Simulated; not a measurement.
Reactions of C2H4I2 (`ICCI`).

Computed with an electronic-structure code on PBE0-D4/def2-TZVP structures; ΔE is electronic, products minus reactants. CBS: MP2 limit from def2 TZ/QZ plus the TZ coupled-cluster correction, frozen cores. This one scheme is used for every species, atoms too. DFT in def2-TZVPP. B3LYP here is the variant with VWN-RPA as its local correlation; programs differ in this. Open shells (•) are unrestricted, without spin–orbit coupling. Spin–orbit coupling would lower the free atoms: a little for C; strongly for I. def2 core potentials past Kr. Bonds to I, Te are less sure, by a few kJ/mol each and by 10 to 20 or more in all where they break to atoms, as the def2 sets lack core-valence functions. One conformer a species, not always the lowest.

```csv
reaction,ωB97X-V (kcal/mol),MP2/CBS(def2) (kcal/mol),B3LYP-D4 (kcal/mol),CCSD(T)/CBS(def2) (kcal/mol)
`ICCI` + `O=CO` → `O=COCI` + `CI`,12.2,16.6,12.4,14.5
`ICCI` → `ICI` + `[CH2]` (triplet),112.1,113.8,108.4,110.5
`ICCI` + H₂Te → `[TeH]CI` + `CI`,3.6,2.2,3.4,2.9
`ICCI` → 2 C• + 4 H• + 2 I•,623.2,643.4,623.3,630.6
`ICCI` + H₂ → `CCI` + HI,-15.7,-9.9,-13.9,-12.6
`ICCI` + `O[SiH2]F` → `F[SiH2]OCI` + `CI`,12.7,18.0,12.1,15.6
`ICCI` + HCl → `ClCCI` + HI,3.3,7.6,4.7,6.1
`ICCI` → 2 `[CH2]I`•,94.5,105.9,90.7,97.3
`ICCI` + H₂ → `CI` + `CI`,-13.5,-8.7,-12.3,-11.2
`ICCI` + H–F → `FCCI` + HI,6.6,16.9,8.9,12.8
```

Largest T1 diagnostic: 0.016, for `O=CO`.

Wall-clock times of runs on species here (2 to 9 atoms): PBE0-D4/def2-TZVPP single point (18 runs), 0.05 to 3.7 s each; PBE0-D4/def2-TZVP vibrational analysis (16 runs), 0.15 s to 2.1 min each. They ran on 2 to 4 threads of various AMD EPYC, Arm Neoverse and Intel Xeon processors (where recorded). Some hosts were shared, so the times are rough. The program was a development build.
